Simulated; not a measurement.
Q: The table gives one normalised radial function P(r) = r R(r) (large component) of Ra2+ in [Rn] (r in bohr). Calculated with a radial shooting solver on a logarithmic mesh with Libxc functionals: Dirac Kohn-Sham, OLYP, spin-unpolarised, spherical densities, point nucleus.

r,P
0.0007693,0.0015
0.001034,0.0026
0.001402,0.0045
0.001885,0.0078
0.002534,0.0132
0.003406,0.0223
0.00458,0.0370
0.006207,0.0610
0.008345,0.0969
0.01122,0.1483
0.01508,0.2159
0.02028,0.2924
0.02749,0.3564
0.03695,0.3593
0.04968,0.2457
0.0668,-0.0135
0.09053,-0.3503
0.1217,-0.5120
0.1636,-0.2553
0.22,0.3507
0.2958,0.7397
0.4009,0.3265
0.539,-0.6353
0.7246,-1.2725
0.9743,-1.1165
1.31,-0.5636
1.775,-0.1599
2.387,-0.0251
3.209,-0.0018
4.314,0.0000
5.8,0.0000

Which n and l does it have? It may be an empty orbital.

A: n = 5, l = 1: the number of nodes gives n - l - 1 = 3, the rise at small r points to l (this Dirac orbital starts as r^gamma with gamma = sqrt((l + 1)^2 - (Z/c)^2) = 1.89; the j = 3/2 orbital of l + 1 starts with the same power, but with a smaller coefficient, and then steepens), and the extent must fit the shell. The curve is that of 5p3/2; the two j differ most near the nucleus, where j = l - 1/2 has the larger amplitude, and in heavy atoms j = l - 1/2 is also the more compact. 5p3/2: eigenvalue -161.96 eV, 3 radial nodes at r = 0.0660, 0.187, 0.446 bohr, <r> = 0.848 bohr, 90 % of the charge inside 1.21 bohr.

Time and hardware: the run behind this took 0.24 s (wall time) on one thread (processor not recorded).
